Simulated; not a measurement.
Reactions of CH4ClFOSSi, SMILES `O[Si](F)(Cl)CS`.

Isolated molecules relaxed with PBE0-D4/def2-TZVP; ΔE leaves out vibrations. CBS: MP2 limit from def2 TZ/QZ plus the TZ coupled-cluster correction, frozen cores. This one scheme is used for every species. One conformer a species, not always the lowest. Close contacts that the SMILES don't draw, and that count in the energies: S···B 2.15 Å in `CBCS`.

(1) Order these by ΔE at CCSD(T)/CBS, lowest first. (An estimate is asked.)
A. `O[Si](F)(Cl)CS` + `C=N` → `C=N[Si](O)(F)Cl` + CH₃SH
B. `O[Si](F)(Cl)CS` + silanol → `O[Si](F)(Cl)O[SiH3]` + CH₃SH
C. `O[Si](F)(Cl)CS` + `CBNC` → `CN[Si](O)(F)Cl` + `CBCS`
D. `O[Si](F)(Cl)CS` + `[NH2][AlH][CH2][SiH3]` → `O[SiH](F)CS` + `[NH2][AlH][CH2][SiH2]Cl`

Largest T1 diagnostic: 0.012, for `C=N[Si](O)(F)Cl`.

Results:

(1) B (-29.5 kcal/mol), A (-10.1 kcal/mol), D (+1.0 kcal/mol), C (+14.2 kcal/mol).

Wall times of runs on species here: PBE0-D4/def2-TZVP vibrational analysis (7 runs), 7.5 s to 3.7 min each. They ran on 2 to 4 threads of various AMD EPYC, Arm Neoverse and Intel Xeon processors (where recorded). Some shared hosts; development build.
